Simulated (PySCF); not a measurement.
Ranking problems on computed properties.

Species are written as SMILES; each is one conformer at its optimised geometry, gas phase (atoms past krypton carry core potentials, spin–orbit coupling is left out); the electronic structure was computed with PySCF and density fitting.

Dipoles, sizes and rotational constants follow the conformer. The torsions of the flexible species, by atom-mapped SMILES:
- `[O:1]=[C:2]([O-:3])[C:4]([F:5])([F:6])[C:7]([F:8])([F:9])[C:10]([F:11])([F:12])[F:13]`: O1–C2–C4–F5 -106°, C2–C4–C7–F8 -179°, C4–C7–C10–F11 -88°
- `[CH3:1][CH2:2]/[CH:3]=[P:4]/[c:5]1[cH:6][cH:7][s:8][cH:9]1`: C1–C2–C3–P4 -1°, C3–P4–C5–C6 -146°
- `[CH3:1]/[CH:2]=[CH:3]/[PH2+:4][CH2:5][CH3:6]`: C2–C3–P4–C5 -121°, C3–P4–C5–C6 -178°
- `[CH3:1][O:2][c:3]1[cH:4][cH:5][s:6][cH:7]1`: C1–O2–C3–C4 179°

Question: Rank by smallest rotational constant, lowest first (PBE0-D3(BJ)/def2-SVP).
A. `[H][In]([H])[CH](C)C`
B. `C#C[c+]1c(F)c1Cl`
C. `CC/C=P/c1ccsc1`
D. `O=C1C=C1F`
E. `[CH3][In]([CH3])[CH3]`
F. `CN=C=S`
G. `O=C([O-])C(F)(F)C(F)(F)C(F)(F)F`

Answer: C (0.468 GHz), G (0.636 GHz), B (0.990 GHz), A (1.773 GHz), E (2.153 GHz), F (2.433 GHz), D (3.100 GHz).

Q: Give the two extremes of that set in cm⁻¹.

A: `CC/C=P/c1ccsc1`: 0.0156 cm⁻¹; `O=c1cc1F`: 0.1034 cm⁻¹.

Question: Rank by static isotropic polarisability, highest first (B3LYP/def2-SVPD at PBE0-D3(BJ)/def2-SVP geometries).
A. `C1C(CC=1)=O`
B. `C/C=C/[PH2+]CC`
C. `CN=C=S`
D. `[H][In]([H])[CH](C)C`
E. `CC/C=P/c1ccsc1`

Answer: E (133.0 au), B (84.7 au), D (80.7 au), C (58.5 au), A (48.5 au).

Question: Rank by lowest singlet excitation, highest first (TDDFT B3LYP/def2-SVPD at PBE0-D3(BJ)/def2-SVP geometries).
A. `N(C)=C=S`
B. `[H][In]([H])[CH](C)C`
C. `O=C1C=CC1`
D. `C/C=C/[PH2+]CC`

Answer: D (6.59 eV), A (5.20 eV), C (3.85 eV), B (3.75 eV).

Question: Rank by lowest triplet excitation (Tamm–Dancoff), lowest first (TDA B3LYP/def2-SVPD at PBE0-D3(BJ)/def2-SVP geometries).
A. `CC/C=P/c1ccsc1`
B. `C/C=C/[PH2+]CC`
C. `CN=C=S`
D. `O=C1C=CC1`
E. `COc1ccsc1`

Answer: A (2.65 eV), D (3.43 eV), E (3.74 eV), B (4.24 eV), C (4.58 eV).

Q: By how much do the two ends of that ranking differ?

A: By 1.93 eV, between `CN=C=S` and `CC/C=P/c1ccsc1`.

Question: Rank by HOMO–LUMO gap, highest first (B3LYP/def2-SVPD at PBE0-D3(BJ)/def2-SVP geometries).
A. `C[CH](C)[InH2]`
B. `C(=S)=NC`
C. `c1c(ccs1)/P=C/CC`
D. `O=C1C=CC1`
E. `O(C)c1ccsc1`

Answer: B (6.72 eV), E (5.64 eV), D (5.37 eV), A (4.75 eV), C (4.59 eV).

Q: Give the two extremes of that set in kcal/mol.

A: `CC/C=P/c1ccsc1`: 106 kcal/mol; `CN=C=S`: 155 kcal/mol.

Question: Rank by vertical ionisation energy, highest first (ΔSCF B3LYP/def2-SVPD at PBE0-D3(BJ)/def2-SVP geometries).
A. `CC/C=P/c1ccsc1`
B. `O=C1C=CC1`
C. `[H][In]([H])[CH](C)C`
D. `C/C=C/[PH2+]CC`
E. `COC1=CSC=C1`
F. `CN=C=S`

Answer: D (14.42 eV), B (9.74 eV), F (9.27 eV), C (8.68 eV), E (8.24 eV), A (8.07 eV).

Wall times: PBE0-D3(BJ)/def2-SVP geometry optimisation (7 runs, 6 to 18 atoms), 16 to 71 s each on 1 to 2 threads; TDDFT B3LYP/def2-SVPD (6 runs, 7 to 18 atoms), 9.7 s to 5 min each on one thread. They ran on various Arm Neoverse and Intel Xeon processors (where recorded). This isn't a like-for-like benchmark. Some hosts were shared, so the times are rough.
